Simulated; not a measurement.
One change: `IC1CO1` becomes `[SiH3][C@H]1O[C@@H]1I`.

PBE0-D4/def2-TZVP geometries, multiplicity 1.

Elements past krypton have def2 core potentials.  Spin–orbit coupling is left out; it splits and shifts lone-pair levels of the heavy atoms by tenths of an eV.

| property | `IC1CO1` |
| --- | --- |
| LUMO energy (ωB97M-V/def2-TZVPP) / eV | 1.04 |
| HOMO–LUMO gap (ωB97M-V/def2-TZVPP) / eV | 10.65 |
| size of the dipole moment (B3LYP/def2-TZVPP) / D | 2.04 |
| HOMO energy (PBE0/def2-TZVPP) / eV | -7.43 |
| HOMO energy (ωB97M-V/def2-TZVPP) / eV | -9.60 |
| HOMO–LUMO gap (PBE/def2-TZVPP) / eV | 4.44 |

Give the same properties after the change, and the shifts. (Best estimate.)

The program gave:
```json
{"property": "LUMO energy (ωB97M-V/def2-TZVPP) / eV", "`[SiH3][C@H]1O[C@@H]1I`": "0.90", "shift": "-0.14"}
{"property": "HOMO–LUMO gap (ωB97M-V/def2-TZVPP) / eV", "`[SiH3][C@H]1O[C@@H]1I`": "10.48", "shift": "-0.17"}
{"property": "size of the dipole moment (B3LYP/def2-TZVPP) / D", "`[SiH3][C@H]1O[C@@H]1I`": "1.82", "shift": "-0.22"}
{"property": "HOMO energy (PBE0/def2-TZVPP) / eV", "`[SiH3][C@H]1O[C@@H]1I`": "-7.42", "shift": "0.01"}
{"property": "HOMO energy (ωB97M-V/def2-TZVPP) / eV", "`[SiH3][C@H]1O[C@@H]1I`": "-9.58", "shift": "0.02"}
{"property": "HOMO–LUMO gap (PBE/def2-TZVPP) / eV", "`[SiH3][C@H]1O[C@@H]1I`": "4.31", "shift": "-0.13"}
```

Dipoles are sizes alone; their direction can turn.

B3LYP here is the variant with VWN-RPA as its local correlation; programs differ in this.

Positive LUMOs are unbound, so they and the gaps depend on the basis.

Wall-clock times of runs on species here (7 to 10 atoms): PBE0-D4/def2-TZVPP single point (2 runs), 3.4 to 3.6 s each on 2 to 4 threads; B97M-V/def2-TZVPP single point, 12 s on 2 threads; wB97M-V/def2-TZVPP single point (2 runs), 13 to 14 s each on 2 to 4 threads; PBE0-D4/def2-TZVP relaxation (2 runs), 31 to 32 s each on 2 to 4 threads; PBE0-D4/def2-TZVP vibrational analysis, 2 min on 2 threads. The processor was Arm Neoverse V1. The hosts were shared, so the times are rough. The program was a development build.
